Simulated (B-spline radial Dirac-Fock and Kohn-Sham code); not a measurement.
## Scattering functions of At²⁸⁺

System: At²⁸⁺ in the configuration [Kr] 4d10 4f11.

The run's input, task.json:

```json
{"items": [{
  "Z": 85,
  "q": 28,
  "cfg": [[1, 0, 2], [2, 0, 2], [2, 1, 6], [3, 0, 2], [3, 1, 6], [3, 2, 10], [4, 0, 2], [4, 1, 6], [4, 2, 10], [4, 3, 11]],
  "A": 210,
  "rrms": 5.5391,
  "do": ["scatter"],
  "s": [0.0, 0.07, 0.09, 0.11, 0.13, 0.16, 0.2, 0.25, 0.31, 0.38, 0.46, 0.57, 0.7, 0.86, 1.06, 1.3, 1.59, 1.96, 2.41, 2.96, 3.64, 4.48, 5.5],
  "pz": [0, 0.1, 0.2, 0.3, 0.4, 0.5, 0.6, 0.8, 1.0, 1.2, 1.4, 1.6, 1.8, 2.0, 2.5, 3.0, 4.0, 5.0, 7.0, 10.0, 15.0, 20.0, 30.0, 40.0, 60.0, 100.0],
  "hv_scatter": [2000, 5000, 10000, 17479.3, 30000, 100000, 200000, 1000000]
}]}
```

Run with: `python xray_run.py task.json out`

Model: Dirac-Fock orbitals of the configuration average with a finite nucleus. Program: a radial B-spline solver. f₀ is the Fourier transform of the spherical electron density, S the Waller-Hartree incoherent function, and s = sin θ/λ. The electron scattering factor follows from the Mott-Bethe formula f_e = 0.023934 Å⁻¹·(Z − f₀)/s².

| s (Å⁻¹) | f₀ | S | f_e (Å) |
| --- | --- | --- | --- |
| 0 | 57.000 | 0.000 | – |
| 0.07 | 56.806 | 0.141 | 137.716 |
| 0.09 | 56.679 | 0.232 | 83.683 |
| 0.11 | 56.522 | 0.345 | 56.331 |
| 0.13 | 56.333 | 0.481 | 40.598 |
| 0.16 | 55.995 | 0.723 | 27.118 |
| 0.2 | 55.441 | 1.118 | 17.686 |
| 0.25 | 54.593 | 1.718 | 11.644 |
| 0.31 | 53.362 | 2.577 | 7.879 |
| 0.38 | 51.667 | 3.741 | 5.525 |
| 0.46 | 49.445 | 5.235 | 4.022 |
| 0.57 | 46.029 | 7.470 | 2.871 |
| 0.7 | 41.704 | 10.213 | 2.115 |
| 0.86 | 36.375 | 13.524 | 1.574 |
| 1.06 | 30.319 | 17.349 | 1.165 |
| 1.3 | 24.524 | 21.419 | 0.856 |
| 1.59 | 19.760 | 25.725 | 0.618 |
| 1.96 | 16.239 | 30.470 | 0.428 |
| 2.41 | 13.708 | 35.176 | 0.294 |
| 2.96 | 11.230 | 39.439 | 0.202 |
| 3.64 | 8.557 | 43.098 | 0.138 |
| 4.48 | 6.342 | 46.237 | 0.094 |
| 5.5 | 5.020 | 48.908 | 0.063 |

f₀ starts at the number of electrons, 57, and has fallen to half at s ≈ 1.14 Å⁻¹. The sum of ⟨r²⟩ over the electrons is 5.399 bohr². For an ion f_e diverges as s goes to zero, because of the net charge.

Values without a named source are computed, but for edge energies of neutral atoms, which are taken from tables.
